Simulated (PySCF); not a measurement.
(1E)-1-chloro-1-fluorobuta-1,3-diene (C4H4ClF), SMILES C=C/C=C(/Cl)F. Atoms are numbered in the order given.

```xyz
10

C     -0.4352    -3.1118     0.0000
C      0.2124    -1.9311     0.0000
C     -0.4553    -0.6465     0.0000
C      0.2032     0.5274     0.0000
F      1.5287     0.6038     0.0000
Cl    -0.5442     2.0752     0.0000
H     -1.5292    -3.1621     0.0000
H      0.1116    -4.0579     0.0000
H      1.3083    -1.9145     0.0000
H     -1.5476    -0.6066     0.0000
```
Charge 0, spin multiplicity 1.

The structure is a stationary point at r2SCAN-D4/def2-SVP. The values are those of a single conformer.

Two levels are set side by side: PBE/pcSseg-1 (PySCF) and PBE0/pcSseg-1 (PySCF). GIAO shifts against CFCl3 (¹⁹F), HCl (³⁵Cl), TMS (¹H), TMS (¹³C) at the same level; non-relativistic, no solvent, atoms listed together averaged. Without spin–orbit terms, shifts of atoms bonded to Cl or Br come out too high at both levels. Differences are taken from unrounded values.

```
quantity                PBE0    PBE  PBE minus PBE0
---------------------  -----  -----  --------------
δ(¹³C) of C1 (ppm)     126.4  122.9            -3.5
δ(¹³C) of C2 (ppm)     138.5  137.1            -1.4
δ(¹³C) of C3 (ppm)     118.3  116.5            -1.7
δ(¹³C) of C4 (ppm)     162.8  162.8             0.0
δ(¹⁹F) of F5 (ppm)     -76.1  -83.8            -7.7
δ(³⁵Cl) of Cl6 (ppm)   271.1  297.2            26.1
δ(¹H) of H7, H8 (ppm)   5.70   5.56           -0.14
δ(¹H) of H9 (ppm)       6.98   6.90           -0.08
δ(¹H) of H10 (ppm)      5.83   5.70           -0.13
```

Rough cost on one machine, each run with all the roots and properties that it gave: PBE0 against PBE within a factor of 2.
